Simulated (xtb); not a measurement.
xtb input (GFN2-xTB):

```bash
xtb mol.xyz --gfn 2 --sp --chrg 0 --uhf 2
```
mol.xyz:
```
2

Mg    -0.00000000    -0.00000000    -0.75643864
O      0.00000000     0.00000000     1.13465797
```

End of the output:

```
         :::::::::::::::::::::::::::::::::::::::::::::::::::::
         ::                     SUMMARY                     ::
         :::::::::::::::::::::::::::::::::::::::::::::::::::::
         :: total energy              -4.461954526260 Eh    ::
         :: gradient norm              0.023243227713 Eh/a0 ::
         :: HOMO-LUMO gap              6.639954506921 eV    ::
         ::.................................................::
         :: SCC energy                -4.464090416800 Eh    ::
         :: -> isotropic ES            0.055151394321 Eh    ::
         :: -> anisotropic ES          0.004462349830 Eh    ::
         :: -> anisotropic XC         -0.000810057066 Eh    ::
         :: -> dispersion             -0.000485465168 Eh    ::
         :: repulsion energy           0.002135890540 Eh    ::
         :: add. restraining           0.000000000000 Eh    ::
         :: total charge               0.000000000000 e     ::
         :::::::::::::::::::::::::::::::::::::::::::::::::::::

           -------------------------------------------------
          |                Property Printout                |
           -------------------------------------------------

    * Orbital Energies and Occupations

         #    Occupation            Energy/Eh            Energy/eV
      -------------------------------------------------------------
         1        2.0000           -0.6349120             -17.2768
         2        2.0000           -0.4518914             -12.2966
         3        1.5000           -0.4381987             -11.9240
         4        1.5000           -0.4381987             -11.9240
         5        1.0000           -0.3369215              -9.1681 (HOMO)
Note: The following floating-point exceptions are signalling: IEEE_UNDERFLOW_FLAG IEEE_DENORMAL
normal termination of xtb
         6                         -0.0929076              -2.5281 (LUMO)
         7                         -0.0929076              -2.5281
         8                         -0.0583465              -1.5877
         9                         -0.0404670              -1.1012
        10                         -0.0404670              -1.1012
        11                          0.0236564               0.6437
        12                          0.0236564               0.6437
        13                          0.3854018              10.4873
      -------------------------------------------------------------
                  HL-Gap            0.2440138 Eh            6.6400 eV
             Fermi-level           -0.3265566 Eh           -8.8861 eV

     #   Z          covCN         q      C6AA      α(0)
     1  12 Mg       0.697     0.382   360.640    57.502
     2   8 O        0.697    -0.382    21.391     6.197

 Mol. C6AA /au·bohr⁶  :        511.184080
 Mol. C8AA /au·bohr⁸  :      38210.276355
 Mol. α(0) /au        :         63.698736

Wiberg/Mayer (AO) data.
largest (>0.10) Wiberg bond orders for each atom

 ---------------------------------------------------------------------------
     #   Z sym  total        # sym  WBO       # sym  WBO       # sym  WBO
 ---------------------------------------------------------------------------
     1  12 Mg   1.008 --     2 O    1.008
     2   8 O    1.008 --     1 Mg   1.008
 ---------------------------------------------------------------------------

Topologies differ in total number of bonds
Writing topology from bond orders to xtbtopo.mol

molecular dipole:
                 x           y           z       tot (Debye)
 q only:        0.000       0.000      -1.365
   full:       -0.000       0.000      -1.886       4.795
molecular quadrupole (traceless):
                xx          xy          yy          xz          yz          zz
 q only:        0.488       0.000       0.488       0.000       0.000      -0.976
  q+dip:       -0.229       0.000      -0.229       0.000       0.000       0.459
   full:        0.743      -0.000       0.743       0.000       0.000      -1.487

           -------------------------------------------------
          | TOTAL ENERGY               -4.461954526260 Eh   |
          | GRADIENT NORM               0.023243227713 Eh/α |
          | HOMO-LUMO GAP               6.639954506921 eV   |
           -------------------------------------------------

------------------------------------------------------------------------
------------------------------------------------------------------------
 total:
 SCF:
```
